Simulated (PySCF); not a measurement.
Ranking problems on computed properties.

Each SMILES stands for a single optimised conformer of the isolated species, non-relativistic unless stated; the electronic structure was computed with PySCF and density fitting.

The conformers computed, where there is a choice (atom-mapped SMILES and torsion angles):
- `[CH3:1][NH:2][SiH2:3][O:4][SiH2:5][N:6]([SiH3:7])[SiH3:8]`: C1–N2–Si3–O4 -177°, N2–Si3–O4–Si5 -150°, Si3–O4–Si5–N6 -177°, O4–Si5–N6–Si7 179°
- `[CH3:1][C@@H:2]([C:3]#[C:4][CH2:5][F:6])[C:7]([F:8])=[C:9]([F:10])[F:11]`: C1–C2–C7–F8 105°
- `[CH3:1][CH2:2][C:3]1=[C:4]([F:5])[C:6](=[O:7])[CH:8]=[CH:9][C:10]1=[O:11]`: C1–C2–C3–C4 -100°
- `[CH3:1][O:2][CH2:3][CH2:4][CH2:5][CH:6]([SiH3:7])[SiH3:8]`: C1–O2–C3–C4 180°, O2–C3–C4–C5 66°, C3–C4–C5–C6 -173°, C4–C5–C6–Si7 173°
- `[CH3:1][CH2:2][CH2:3][NH:4][c:5]1[cH:6][s:7][cH:8][c:9]1[SH:10]`: C1–C2–C3–N4 -63°, C2–C3–N4–C5 179°, C3–N4–C5–C6 -18°, H–S10–C9–C8 1°
- `[CH3:1][CH:2]([CH3:3])[CH2:4][Si@@H:5]([CH3:6])[O:7][SiH3:8]`: C1–C2–C4–Si5 -65°, C2–C4–Si5–C6 -158°, C4–Si5–O7–Si8 -70°
- `[CH3:1][CH2:2][CH2:3][P+:4]([CH3:5])([CH3:6])[CH2:7][OH:8]`: C1–C2–C3–P4 -179°, C2–C3–P4–C5 67°, C3–P4–C7–O8 180°, H–O8–C7–P4 180°
- `[CH3:1][CH2:2][P+:3]([CH3:4])([CH3:5])[CH2:6][O:7][CH3:8]`: C1–C2–P3–C4 62°, C2–P3–C6–O7 -59°, P3–C6–O7–C8 -179°
- `[NH2:1][c:2]1[n:3][cH:4][cH:5][s:6]1`: H–N1–C2–N3 161°, H–N1–C2–N3 16°
- `[CH3:1][C:2](=[O:3])[O:4][C@H:5]([CH2:6][Cl:7])[O:8][SiH3:9]`: C1–C2–O4–C5 -177°, C2–O4–C5–C6 -164°, O4–C5–C6–Cl7 170°, O4–C5–O8–Si9 -117°

(1) Rank by HOMO–LUMO gap, highest first (PBE0/pcSseg-1 at GFN2-xTB geometries).
A. `CC(C)C[Si@@H](C)O[SiH3]`
B. `CCCNc1cscc1S`
C. `C[C@@H](C#CCF)C(F)=C(F)F`
D. `CCC1=C(F)C(=O)C=CC1=O`
E. `CCC[P+](C)(C)CO`
F. `COCCCC([SiH3])[SiH3]`
G. `CC[P+](C)(C)COC`
H. `CN[SiH2]O[SiH2]N([SiH3])[SiH3]`

(2) Rank by dipole moment, lowest first (PBE0/pcSseg-1 at GFN2-xTB geometries).
A. `NC1=NC=CS1`
B. `CCCNc1cscc1S`
C. `CC(C)C[Si@@H](C)O[SiH3]`
D. `CC(=O)O[C@H](CCl)O[SiH3]`
E. `C1C(=O)C(F)=C(C(=O)C=1)CC`

(3) By how much do the two ends of that ranking differ?

(4) Rank by HOMO energy, lowest first (PBE0/pcSseg-1 at GFN2-xTB geometries).
A. `CCCNc1cscc1S`
B. `c1nc(N)sc1`
C. `CC(C)C[Si@@H](C)O[SiH3]`
D. `CCC[P+](C)(C)CO`

(5) By how much do the two ends of that ranking differ?

(6) Rank by smallest rotational constant, lowest first (GFN2-xTB).
A. `CN[SiH2]O[SiH2]N([SiH3])[SiH3]`
B. `C(=O)(O[C@@H](O[SiH3])CCl)C`
C. `C(C[P+](CO)(C)C)C`
D. `Nc1nccs1`

Results:

(1) E (9.40 eV), G (8.56 eV), A (8.20 eV), F (8.02 eV), C (7.47 eV), H (6.86 eV), B (5.54 eV), D (4.39 eV).

(2) C (0.83 D), B (1.14 D), E (1.38 D), A (1.82 D), D (2.36 D).

(3) By 1.53 D, between `CC(=O)O[C@H](CCl)O[SiH3]` and `CC(C)C[Si@@H](C)O[SiH3]`.

(4) D (-12.67 eV), C (-7.84 eV), B (-6.12 eV), A (-5.69 eV).

(5) By 6.98 eV, between `CCCNc1cscc1S` and `CCC[P+](C)(C)CO`.

(6) A (0.383 GHz), B (0.549 GHz), C (0.826 GHz), D (2.104 GHz).

Cost: 10 timed runs behind this (PBE0/pcSseg-1 NMR shielding; inputs of 10 to 24 atoms) needed 7.8 s to 1.8 min of wall time each (median 80 s), on one thread of various Arm Neoverse and Intel Xeon processors (where recorded). Some hosts were shared, so the times are rough.
